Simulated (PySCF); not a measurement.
The PySCF input:
```python
from pyscf import gto, scf, cc

mol = gto.M(
    atom='''
Si   -0.001662    0.085384    0.004957
H    -1.257618   -0.625119    0.012335
H     1.280882   -0.570254   -0.081733
''',
    basis='pcseg-1',
    charge=0,
    spin=2,
    verbose=4,
)

mf = scf.UHF(mol)
mf.kernel()

mycc = cc.CCSD(mf)
mycc.kernel()
et = mycc.ccsd_t()
print('E(CCSD(T)) = %.10f' % (mycc.e_tot + et))
mf.analyze()
```

Problem. What does this run give for the SCF-reference HOMO energy, number of basis functions, SCF-reference <S^2>, total energy, coupled-cluster correlation energy (without the perturbative part), MP2 correlation energy?

Solution. 
- SCF-reference HOMO energy = -8.29 eV
- number of basis functions = 28
- SCF-reference <S^2> = 2.006
- total energy = -290.078403 Ha
- coupled-cluster correlation energy (without the perturbative part) = -0.0907 Eh
- MP2 correlation energy = -0.0720 Eh

These values belong to triplet SiH2 (`spin=2`), an excited state: silylene's ground state is a singlet.
